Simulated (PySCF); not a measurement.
Al(H)2(Cl)(OMe2) (C2H8AlClO), SMILES COC.[AlH2][Cl] (of its parts, which are bonded in the computed structure), neutral, multiplicity 1.

Geometry optimised at ωB97X-D3(BJ)/def2-SVP. The structure was generated by enumeration; whether it is a known compound was not checked.

Two levels are set side by side: PBE/def2-TZVP (PySCF) and HF/def2-TZVP (PySCF). Same geometry, gas phase. Differences are taken from unrounded values.

```tsv
quantity	PBE
orbital gap (eV)	5.59
highest occupied level (eV)	-6.25
lowest empty level (eV)	-0.67
dipole moment (D)	5.72
mean polarisability (bohr³)	71.7
```

Task: These are the PBE values. What does HF give? (The exact figures need the calculation; the answer reports its results.)

Result: 
| quantity | HF | PBE minus HF |
|---|---|---|
| orbital gap (eV) | 13.62 | -8.03 |
| highest occupied level (eV) | -10.68 | 4.42 |
| lowest empty level (eV) | 2.94 | -3.61 |
| dipole moment (D) | 6.27 | -0.54 |
| mean polarisability (bohr³) | 63.5 | 8.3 |

PBE's occupied levels lie high since its potential decays too fast outside the molecule; exact exchange lowers them and widens the gap. PBE's more diffuse valence density responds more strongly to a field. Differences between two approximate levels are no errors against the true value.

Rough cost on one machine, each run with all the roots and properties that it gave: HF against PBE about 1/3.
